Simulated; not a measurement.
Reactions of C3H6BN (`NBC1C=C1`).

Program: an electronic-structure code. Geometries: PBE0-D4/def2-TZVP. ΔE: electronic, gas phase. CCSD(T)/CBS adds triple-zeta CCSD(T) − MP2 to the extrapolated MP2 energy (def2 sets, frozen cores). This one scheme is used for every species. DFT in def2-TZVPP. Each species was taken in one conformer, which may not be the lowest.

| reaction | B2PLYP (eV) | r2SCAN-D4 (eV) | CCSD(T)/CBS(def2) (eV) |
| --- | --- | --- | --- |
| `NBC1C=C1` + H₂ → `C1=CC1` + `BN` | -0.19 | -0.10 | -0.12 |
| `NBC1C=C1` + `N=CO` → `NB/N=C/O` + `C1=CC1` | -0.67 | -0.67 | -0.61 |
| `NBC1C=C1` + CH₃NH₂ → `CNBN` + `C1=CC1` | -0.95 | -0.94 | -0.90 |
| `NBC1C=C1` + H–F → `NBF` + `C1=CC1` | -1.41 | -1.39 | -1.27 |
| `NBC1C=C1` + `[CH3][AlH][OH]` → `[CH3][AlH][O]BN` + `C1=CC1` | -1.18 | -1.16 | -1.12 |
| `NBC1C=C1` + NH₃ → `NBN` + `C1=CC1` | -0.89 | -0.88 | -0.82 |

Largest T1 diagnostic: 0.015, for `NB/N=C/O`.

Wall-clock times of runs on species here: PBE0-D4/def2-TZVP vibrational analysis (13 runs), 0.15 s to 3.5 min each. They ran on 2 to 4 threads of various AMD EPYC and Arm Neoverse processors (where recorded). Some shared hosts; development build.
